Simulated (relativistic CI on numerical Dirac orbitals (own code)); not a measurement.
## Slater and spin-orbit integrals, At XII

Calculated at this level of theory: Dirac-Coulomb-Breit CI, KLI orbitals optimised for each configuration, QED by a radiative potential, unscaled Slater integrals (own radial code, finite nucleus).

Slater integrals F^k, G^k are unscaled and averaged over j, outside the closed core [Kr] 4d10 4f14; ζ comes from projecting the Hamiltonian with its Breit term on Σ l·s of the shell.

- 5s²5p⁶5d⁶: F^2(5d,5d) = 104750, F^4(5d,5d) = 71629, ζ(5d) = 15066 cm⁻¹; <r>(5d) = 1.01, <r^2>(5d) = 1.148 (bohr units).
- 5s²5p⁶5d⁵6s: F^2(5d,5d) = 105250, F^4(5d,5d) = 71983, ζ(5d) = 15416, G^2(5d,6s) = 27914 cm⁻¹; <r>(5d) = 1.004, <r^2>(5d) = 1.136, <r>(6s) = 1.515, <r^2>(6s) = 2.543 (bohr units).
- 5s²5p⁶5d⁵5f: F^2(5d,5d) = 105080, F^4(5d,5d) = 71861, ζ(5d) = 15333, F^2(5d,5f) = 83233, F^4(5d,5f) = 54599, G^1(5d,5f) = 98935, G^3(5d,5f) = 62023, G^5(5d,5f) = 44606, ζ(5f) = 1128.7 cm⁻¹; <r>(5d) = 1.006, <r^2>(5d) = 1.14, <r>(5f) = 1.322, <r^2>(5f) = 1.985 (bohr units).

Give the Racah parameters of the d shell in 5s²5p⁶5d⁶.

B = F²/49 − 5F⁴/441 = 1326 cm⁻¹ and C = 35F⁴/441 = 5685 cm⁻¹.

In this model ζ of a weakly bound d, f or g electron outside closed shells comes out too small, for d by up to a factor of two or three and at times with the wrong sign; that of an outer p electron is too small as well.

Averages of the first 10 configurations, taken without configuration mixing, which lowers the lowest level and can move excited configurations by several eV; other configurations of the list can lie among them:

| Configuration | Parity | States | Average energy above the lowest level (eV) |
| --- | --- | --- | --- |
| 5s²5p⁶5d⁶ | even | 210 | 10.3 |
| 5s²5p⁶5d⁵6s | even | 504 | 59.7 |
| 5s²5p⁶5d⁵5f | odd | 3528 | 92.1 |
| 5s²5p⁵5d⁷ | odd | 720 | 102.1 |
| 5s²5p⁶5d⁴6s² | even | 210 | 112.1 |
| 5s²5p⁶5d⁵6p | odd | 1512 | 83.3 |
| 5s²5p⁴5d⁸ | even | 675 | 195.7 |
| 5s²5p⁶5d⁵5g | even | 4536 | 144.1 |
| 5s²5p⁶5d⁴6s6p | odd | 2520 | 134.4 |
| 5s5p⁶5d⁷ | even | 240 | 176.9 |

The run behind this took 2.6 s on one thread (processor not recorded).
